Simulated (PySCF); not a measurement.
Working with the constants of RaB

UHF-CCSD(T) constants of RaB, ⁴Σ⁻ (quartet), unpaired electrons σ ↑, π ↑↑ (basis Ra cc-pVTZ-X2C, B cc-pVTZ-DK; spin-free X2C with a Gaussian nucleus; PySCF 2.14; masses 226.0254 and 11.0093 u):

```
ωe              : 379.3 cm⁻¹
ωexe            : 1.8 cm⁻¹
Be              : 0.22698 cm⁻¹
αe              : 0.00146 cm⁻¹
D (centrifugal) : 3.25e-07 cm⁻¹
De to Ra + B    : 0.72 eV
```

Q: Give the vibrational terms G(v) and spacings up to v = 6.

A: G(v) = ωe(v+½) − ωexe(v+½)².

```csv
v,G(v) (cm⁻¹),G(v) − G(v−1),Bv (cm⁻¹)
0,189.2,,0.2262
1,564.9,375.7,0.2248
2,937.0,372.1,0.2233
3,1305.5,368.5,0.2219
4,1670.4,364.9,0.2204
5,2031.7,361.3,0.2189
6,2389.4,357.7,0.2175
```

A state of this spin cannot dissociate to the ground-state fragments, so its own limit lies higher than the one that De refers to.

Correlated steps freeze 35 core orbitals. These are scalar-relativistic numbers at best; spin–orbit coupling would shift them, the dissociation energy most. The state was picked by a PBE0 search and need not be the measured ground state.
